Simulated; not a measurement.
The numbers below are computed, except where a source is named.
All-electron atom: the dubnium ion Db2+ in [Rn] 5f14 6d2 7s1 (the NIST ground configuration).

Level of theory: scalar-relativistic Kohn-Sham, SCAN, spin-polarised, spherical densities, finite nucleus; open shells are filled with parallel spins first (spin-orbit coupling, left out, can overturn this in heavy ions); meta-GGA in the generalised Kohn-Sham scheme; Fermi nuclear charge, rms radius 5.96 fm (estimated from 0.836 A^(1/3) + 0.57 fm) (a radial shooting solver on a logarithmic mesh with Libxc functionals).

Energy parts (hartree):
part                        energy
total                  -39453.2627
kinetic                 49661.8939
electron-nucleus      -102796.4135
Hartree                 14285.3982
exchange-correlation     -604.1413

Orbitals (lengths in bohr, moments of r in powers of bohr; r(90%) holds 90 % of the orbital's charge):
orbital	occ.	eigenvalue (hartree)	r(90%)
1s up	1	-5946.263	0.0208
1s down	1	-5946.262	0.0208
2s up	1	-1175.643	0.0730
2s down	1	-1175.641	0.0730
2p up	3	-921.3423	0.0742
2p down	3	-921.3408	0.0742
3s up	1	-310.1534	0.177
3s down	1	-310.1531	0.177
3p up	3	-241.3802	0.191
3p down	3	-241.3798	0.191
3d up	5	-193.5681	0.181
3d down	5	-193.5671	0.181
4s up	1	-85.86917	0.367
4s down	1	-85.86739	0.367
4p up	3	-63.49919	0.408
4p down	3	-63.49777	0.408
4d up	5	-45.19139	0.431
4d down	5	-45.18948	0.431
4f up	7	-27.33862	0.429
4f down	7	-27.33662	0.428
5s up	1	-21.09636	0.726
5s down	1	-21.09303	0.726
5p up	3	-13.84368	0.834
5p down	3	-13.84199	0.834
5d up	5	-7.39558	0.973
5d down	5	-7.39343	0.973
5f up	7	-1.51688	1.40
5f down	7	-1.50576	1.39
6s up	1	-3.70655	1.59
6s down	1	-3.68512	1.58
6p up	3	-2.01844	2.05
6p down	3	-1.97452	2.01
6d up	2	-0.73025	3.22
7s up	1	-0.80888	3.85

The highest occupied level is 6d up at -19.871 eV. Summed over all electrons, <r^2> = 59.65 bohr^2, which gives a Langevin (diamagnetic) susceptibility term of -47.2 x 10^-6 cm^3/mol. The electron density at the nucleus is 2.136e+07 e/bohr^3 (large components only). The density falls to 0.001 e/bohr^3 at r = 4.06 bohr. The spin density at the nucleus is 850.6 e/bohr^3 (1s 2.4, 2s 0.4, 3s 2.1, 4s 4.6, 5s 7.2, 6s -60.5, 7s 894.5). Spin moment in Bohr magnetons: 3. For comparison, the ionisation energy in NIST's Atomic Spectra Database is 23 eV (theoretical). In exact Kohn-Sham theory the highest level is minus the ionisation energy, but local and semilocal functionals leave it too shallow, through self-interaction and a potential that decays too fast; potentials with the right tail come closer.

Empty levels of this run are not shown, since the potential may be unsettled where no density lies.

Time and hardware: the run behind this took 0.25 s of wall time on one thread (processor not recorded).
